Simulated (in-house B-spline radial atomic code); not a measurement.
## The einsteinium ion Es²⁺: [Xe] 4f14 5d10 5f11 6s2 (6p1/2)1 (6p3/2)4 7s1 (with a hole in an inner shell)

Method: Dirac-Hartree-Fock, average of the jj configuration, Fermi nucleus of rms radius 5.85048 fm. Calculated with an all-electron radial atomic-structure program (B-spline basis).

Z_r = [3n² - l(l+1)]/(2<r>); Z_e = n√(-2ε); the last column is Slater's effective charge. Values are occupation-weighted means over j. An effective charge above Z reflects the relativistic contraction of the inner shells.

```csv
shell,electrons,ε (eV),<r> (bohr),Z_r,Z_e,Slater
1s,2,-139490,0.0122,122.94,101.25,98.70
2s,2,-27025,0.0503,119.29,89.14,94.85
2p,6,-22403,0.04777,104.66,81.16,94.85
3s,2,-7084.7,0.1314,102.76,68.46,87.75
3p,6,-5786.7,0.1363,91.74,61.87,87.75
3d,10,-4545.8,0.1263,83.12,54.84,77.85
4s,2,-1942.3,0.2837,84.59,47.79,71.25
4p,6,-1507.1,0.3058,75.22,42.10,71.25
4d,10,-1040.7,0.3189,65.85,34.98,59.85
4f,14,-599.19,0.31,58.07,26.54,48.45
5s,2,-475.66,0.5828,64.34,29.56,41.35
5p,6,-332.64,0.6536,55.84,24.72,41.35
5d,10,-171.44,0.7633,45.20,17.75,27.85
6s,2,-87.538,1.29,41.86,15.22,12.25
6p,5,-49.072,1.618,32.76,11.39,12.25
5f,11,-31.368,1.099,28.67,7.59,17.50
7s,1,-19.552,3.292,22.32,8.39,4.05
```

The least bound orbital is 7s1/2 at -19.55 eV, and it is also the most diffuse (<r> = 3.292 bohr).

For the 1s electron the small component carries 15.1 % of the norm, the zero-frequency Breit interaction raises the level by 663 eV, self-energy by 475.5 eV, and vacuum polarisation lowers it by 132.9 eV.

The density falls to 0.001 bohr⁻³ at 4.235 bohr; Σ<r²> = 60.822 bohr² gives, by the non-relativistic formula and without the paramagnetism of open shells, a Langevin diamagnetic susceptibility of -48.17×10⁻⁶ cm³/mol.

Timing: the calculation behind this took 1.9 s on one thread (processor not recorded).
